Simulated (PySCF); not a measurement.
The PySCF input:
```python
from pyscf import gto, scf, dft

mol = gto.M(
    atom='''
C     1.51403960   -0.61814695    0.97361016
Te    0.01637111    0.19648656   -0.35400888
C    -1.60205503   -0.43829160    0.92933228
H     1.38011691   -1.68745138    1.07645886
H     2.48866467   -0.41855255    0.54994310
H     1.44343271   -0.14926988    1.94678120
H    -1.59498997   -1.51573359    1.03418433
H    -2.53486000   -0.12860379    0.47856174
H    -1.50556944    0.02094119    1.90487761
''',
    basis='def2-svp',
    ecp={'Te': 'def2-svp'},
    verbose=4,
)

mf = dft.RKS(mol)
mf.xc = 'pbe'
mf.kernel()
```

Q: What is the computed HOMO-LUMO gap (PBE/def2-SVP run with PySCF)?

A: 3.41 eV

Q: What nuclear repulsion energy does PBE/def2-SVP give?

A: 130.7835 Eh

Q: Give the Mulliken (on the basis functions themselves) charges in atom order at the level PBE/def2-SVP.

A: C1 -0.24, Te2 0.05, C3 -0.24, H4 0.07, H5 0.07, H6 0.07, H7 0.07, H8 0.07, H9 0.07
